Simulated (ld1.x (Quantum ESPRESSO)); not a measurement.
**Which change was made? (Np, TM semilocal)**

| Property | Result |
| --- | --- |
| Element | neptunium |
| Generator | ld1.x (Quantum ESPRESSO) 7.5 |
| Type | norm-conserving Troullier–Martins (semilocal form) |
| Functional | LDA (PZ) |
| Relativity | scalar-relativistic |
| Frozen core | [Rn] |
| Valence charge | 7 |
| Reference configuration | 5f4 6d1 7s2 7p0 |
| Partial waves | 7s (bound): rc 3.35 bohr; 7p (bound, empty): rc 3.30 bohr; 6d (bound): rc 2.95 bohr; 5f (bound): rc 1.70 bohr |
| Local potential | the f channel |
| Core correction | none |

Cutoffs, loose and tight: the cutoffs (Ry, on a coarse ladder) from which the occupation-weighted sum of valence levels, in a spherical-Bessel basis at the reference potential, stays within 10 and 1 mRy of its value at 400 Ry. They do not see the model core or the augmentation charge, which bear on the density cutoff. Test errors are all-electron minus pseudo excitation energies from the reference, over the configurations 5f4 6d1 7s1 7p0; 5f4 6d1 7s0 7p0; 5f4 6d0 7s0 7p0; 5f4 6d0 7s2 7p0; 5f4 6d1 7s0 7p1; 5f3 6d1 7s2 7p0; 5f4 6d0 7s2 7p1 (two spin-polarised tests are not counted in the largest error); variants that change the core or the reference have their own tests. The largest error is taken over the tests solved by every variant that gives reliable tests at all, those not shown here included: 5f4 6d0 7s0 7p0; 5f4 6d0 7s2 7p0; 5f4 6d1 7s0 7p0; 5f4 6d1 7s1 7p0.

The base gives: outcome: generated; cutoff, loose: 90 Ry; cutoff, tight: 110 Ry; bound ghosts: none; largest test error (meV): +425.

Question: After one change the result is: outcome: generated; cutoff, loose: 90 Ry; cutoff, tight: 110 Ry; bound ghosts: s; largest test error (meV): +327. Which change was it?
A. all radii scaled by about 0.82 (s 2.74, p 2.70, d 2.42, f 1.40 bohr)
B. wave 5f (bound): rc 1.70 bohr becomes 5f (bound): rc 1.40 bohr
C. core correction a·sin(br)/r model core inside 1.60 bohr
D. reference 5f4 6d1 7s1.5 7p0
E. form changed from semilocal to separable (Kleinman–Bylander), still TM; local potential the p channel

Answer: E. The others give: wave 5f (bound): rc 1.70 bohr becomes 5f (bound): rc 1.40 bohr → outcome: generated; cutoff, loose: 110 Ry; cutoff, tight: 140 Ry; bound ghosts: none; largest test error (meV): +423 | reference 5f4 6d1 7s1.5 7p0 → outcome: generated; cutoff, loose: 90 Ry; cutoff, tight: 110 Ry; bound ghosts: none; largest test error (meV): -165 | core correction a·sin(br)/r model core inside 1.60 bohr → outcome: generated; cutoff, loose: 90 Ry; cutoff, tight: 110 Ry; bound ghosts: none; largest test error (meV): -285 | all radii scaled by about 0.82 (s 2.74, p 2.70, d 2.42, f 1.40 bohr) → outcome: generated; cutoff, loose: 110 Ry; cutoff, tight: 140 Ry; bound ghosts: p; largest test error (meV): +400. In the semilocal form every listed channel keeps its own potential, so the choice of the local channel does not act on these tests. It acts once the file is put into the separable form.

Timing: 6 timed runs behind this took 2.6 to 3.8 s of wall time each (median 2.7 s), on one thread (processor not recorded).
